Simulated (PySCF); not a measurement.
Here is a job for PySCF.
```python
from pyscf import gto, scf, mp

mol = gto.Mole()
mol.atom = '''
    O     1.41277745   -0.15274416   -0.32845099
    S     0.17532783   -0.00614867    0.32891486
    F    -0.66462846    1.26381023   -0.18763295
    F    -0.90286763   -1.11710668   -0.10514814
'''
mol.basis = 'sto-3g'
mol.charge = 3
mol.spin = 1
mol.verbose = 5
mol.build()

mf = scf.UHF(mol)
mf.kernel()

pt = mp.MP2(mf)
pt.kernel()
print('E(MP2) = %.10f' % pt.e_tot)
```

Problem. What does this run give for the nuclear repulsion energy, number of basis functions, total energy?

Solution. 
```
Property                         Result
-------------------------  ------------
nuclear repulsion energy    191.0263 Eh
number of basis functions            24
total energy               -661.0051 Eh
```

The total energy is the MP2 one. It belongs to the state on which the SCF converged, which isn't shown to be the lowest. That UHF state is strongly spin-contaminated (<S²> = 1.52, against 0.75 for a pure doublet), so the MP2 energy built on it isn't that of a clean doublet.
